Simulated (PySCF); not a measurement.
# SiGeBH4ClF2

The system: SiGeBH4ClF2, a small molecule; neutral, singlet. The structure, one conformer, was relaxed in the gas phase by PBE0-D3(BJ)/def2-SVP. No frequency run checks that it is a minimum.

SMILES: [F][Ge]([F])([Cl])[BH][SiH3]

Coordinates in Å:
```
Ge1    -1.631   -0.369   -0.330
F2     -1.556   -2.098   -0.373
Cl3    -3.609    0.149    0.291
B4     -0.049    0.349    0.777
Si5     1.819    0.344    0.038
F6     -1.527    0.096   -1.992
H7     -0.285    0.670    1.914
H8      2.657    1.437    0.614
H9      1.871    0.375   -1.452
H10     2.352   -0.978    0.514
```

Shieldings: GIAO PBE0/pcSseg-1. Shifts are against computed references at the same level: H TMS (σ 31.27 ppm), Si TMS (σ 352.0 ppm). Core levels by delta-SCF with SCAN, pcX-2 on the ionised atom and pcseg-1 elsewhere, spin-free X2C (2p3/2 is the spin-free 2p value less a third of a first-order spin-orbit splitting); from the vacuum level, for chosen atoms.

Task: Give the shieldings and core levels atom by atom.

Result: 
```tsv
atoms	bonded to	σ (ppm)	δ (ppm)	core level (eV)
Ge1	1 B + 1 Cl + 2 F	1308.2	-	-
F2	1 Ge	305.5	-	1s 691.76
Cl3	1 Ge	845.5	-	2p3/2 206.06
B4	1 Ge + 1 Si + 1 H	-39.1	-	-
Si5	1 B + 3 H	441.9	-89.9	2p3/2 107.28
F6	1 Ge	299.0	-	1s 691.75
H7	1 B	19.06	12.21	-
H8 H9 H10	1 Si	27.13	4.14	-
```

Values are those of this one static structure, with the three H of a rotating XH3 group averaged; atoms that internal rotation interchanges would show their mean in an NMR spectrum.

Core levels of B4 are left out, their hole states being strongly spin-contaminated.

Task: By CAM-B3LYP/def2-SVPD (TDDFT singlets, Tamm-Dancoff triplets, ionisation by delta-SCF), where does absorption start, and what does vertical ionisation take?

Result: The first singlet with intensity lies at 4.58 eV (f 0.004); what lies below it is dark. The lowest singlet lies at 3.59 eV (f 0.000), the strongest of the first 6 at 6.15 eV (f 0.082), the lowest triplet at 2.86 eV; vertical ionisation takes 11.08 eV.

Shieldings and excitations lack spin-orbit coupling, which matters at and next to atoms heavier than Zn.

Cost: 3 timed runs behind this (inputs of 10 atoms) needed 18 s to 3.2 min of wall time each, on one thread of Arm Neoverse V1. For example: PBE0/pcSseg-1 NMR shielding, 18 s; TDDFT CAM-B3LYP/def2-SVPD, 3.2 min. This isn't a like-for-like benchmark. The hosts were shared with other jobs.
